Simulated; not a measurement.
Reactions of C2H7BFNO (`CN(C)B(O)F`).

Computed with an electronic-structure code on PBE0-D4/def2-TZVP structures; ΔE is electronic, products minus reactants. CBS: MP2 limit from def2 TZ/QZ plus the TZ coupled-cluster correction, frozen cores. This one scheme is used for every species, atoms too. DFT in def2-TZVPP. No spin–orbit coupling; open shells (•) take unrestricted orbitals. Spin–orbit coupling would lower the free atoms: a little for B, C, F, O. For Br, Ga, Ge outer-core shells are correlated without core-valence functions, so the limit isn't a true one: a few kJ/mol of doubt a bond, and 10 to 20 or more in all where bonds break to atoms. Scalar relativity is left out up to krypton. Each species was taken in one conformer, which may not be the lowest.

```csv
reaction,MP2/CBS(def2) (kcal/mol),PBE-D4 (kcal/mol),CCSD/CBS(def2) (kcal/mol),PBE0-D4 (kcal/mol)
`CN(C)B(O)F` + `[SiH3][GeH2][GaH2]` → `O[B](F)[GeH2][SiH3]` + `C[N](C)[GaH2]`,21.4,21.9,23.1,24.5
`CN(C)B(O)F` + HBr → `CN(C)B(O)Br` + H–F,6.4,9.7,10.3,10.1
`CN(C)B(O)F` + HBr → `OB(F)Br` + `CNC`,6.6,6.4,7.6,7.1
`CN(C)B(O)F` + H–F → `CN(C)B(F)F` + H₂O,-7.2,-7.5,-8.0,-7.5
`CN(C)B(O)F` + `[NH2][AlH2]` → `OB(F)[NH][AlH2]` + `CNC`,1.1,1.2,0.5,0.7
`CN(C)B(O)F` → `CN(C)[B]O`• + F•,179.5,170.1,170.5,166.8
`CN(C)B(O)F` → B• + 2 C• + F• + 7 H• + N• + O•,1305.0,1309.4,1260.0,1283.6
```

Q: Give the CCSD(T)/CBS values in the same order. (Estimate.)

A: Computed: 21.9, 9.2, 7.5, -7.6, 0.9, 172.7, 1277.9 kcal/mol.

Largest T1 diagnostic: 0.015, for `C[N](C)[GaH2]`.

Wall-clock times of runs on species here (2 to 13 atoms): PBE-D4/def2-TZVPP single point (14 runs), 0.2 to 15 s each on 2 to 4 threads, plus one NVIDIA H100 GPU for 2 of the runs; PBE0-D4/def2-TZVP vibrational analysis (12 runs), 0.8 s to 3.2 min each on 2 to 4 threads, plus one NVIDIA H100 GPU for 3 of the runs. They ran on various AMD EPYC, Arm Neoverse and Intel Xeon processors (where recorded). Some hosts and some GPUs were shared, so the times are rough. The program was a development build.
